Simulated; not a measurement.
Cost and result for the atomization energy of CH$_{2}$GaNO, SMILES `O=C=[N][GaH2]` (6 atoms, 5 bonds).

Total charge 0; spin multiplicity 1. Correlated methods include outer-core shells of Ga, which these sets cover unevenly. Scalar relativity is left out up to krypton. The geometry is a stationary point of PBE0-D4/def2-TZVP. Program: an electronic-structure code. All runs use 4 threads of an Arm Neoverse V1 on a shared host. Times are those of one run each, without the atoms' runs, and a repeat can differ threefold. Electronic energies, without spin–orbit coupling; frozen cores. CCSD(T)/CBS adds CCSD(T) − MP2 in def2-TZVPP to the MP2 limit, and its time is that of the two runs behind it. T1 = 0.016. With those shells the extrapolation isn't a true limit.

CCSD(T)/CBS is a level of theory with its own doubt, some kJ/mol a heavy atom from the limit and from the frozen cores, so smaller differences don't rank the functionals.

```
                             level  functions  wall time
              revPBE-D4/def2-TZVPP        169      1.1 s
   PBE-D4/def2-TZVPP (with forces)        169      1.2 s
           CAM-B3LYP-D4/def2-TZVPP        169      1.8 s
                  CCSD(T)/def2-SVP         84      2.3 s
                 B2PLYP/def2-TZVPP        169      2.6 s
               PBE-QIDH/def2-TZVPP        169      2.8 s
r2SCAN-D4/def2-TZVPP (with forces)        169      2.9 s
             r2SCANh-D4/def2-TZVPP        169      2.9 s
                 B97M-V/def2-TZVPP        169      4.4 s
  ωB97M-V/def2-TZVPP (with forces)        169        6 s
                    MP2/def2-QZVPP        320      8.5 s
                CCSD(T)/def2-TZVPP        169       33 s
                 CCSD(T)/CBS(def2)          –       42 s
```

(1) What atomization energy does each give, and how far from CCSD(T)/CBS? (An estimate is asked.)

Results:

(1) The program gave:
| level | atomization (kJ/mol) | difference from CCSD(T)/CBS | per bond |
| --- | --- | --- | --- |
| revPBE-D4/def2-TZVPP | 2293.7 | 30.0 | 6.0 |
| PBE-D4/def2-TZVPP (with forces) | 2374.1 | 110.4 | 22.1 |
| CAM-B3LYP-D4/def2-TZVPP | 2286.0 | 22.3 | 4.4 |
| CCSD(T)/def2-SVP | 2139.4 | -124.3 | -24.9 |
| B2PLYP/def2-TZVPP | 2261.5 | -2.2 | -0.5 |
| PBE-QIDH/def2-TZVPP | 2256.4 | -7.3 | -1.5 |
| r2SCAN-D4/def2-TZVPP (with forces) | 2292.6 | 28.9 | 5.8 |
| r2SCANh-D4/def2-TZVPP | 2259.2 | -4.5 | -0.9 |
| B97M-V/def2-TZVPP | 2295.5 | 31.8 | 6.3 |
| ωB97M-V/def2-TZVPP (with forces) | 2275.0 | 11.3 | 2.3 |
| MP2/def2-QZVPP | 2332.7 | 69.0 | 13.8 |
| CCSD(T)/def2-TZVPP | 2201.9 | -61.8 | -12.4 |
| CCSD(T)/CBS(def2) | 2263.7 | 0.0 | 0.0 |

Leaving LDA and LC-ωPBE aside and taking each functional with its dispersion term where it has one, the values, not all of them listed here, spread over 225.5 kJ/mol, from BHLYP-D4 to PBE-D4. LDA lies +336.3 kJ/mol from PBE without D4, its usual overbinding. From BLYP to BHLYP (50 % exact exchange), in def2-TZVPP and without D4, the atomization energy moves by −149.0 kJ/mol: exact exchange takes away binding that semilocal exchange gives to molecules. The D4 term adds +17.1 kJ/mol with B3LYP and +8.9 kJ/mol with PBE0; it sums over pairs of atoms, weighted by their polarisabilities, and B3LYP, whose exchange is more repulsive, gets the larger term.

B3LYP here is the variant with VWN-RPA as its local correlation; programs differ in this.
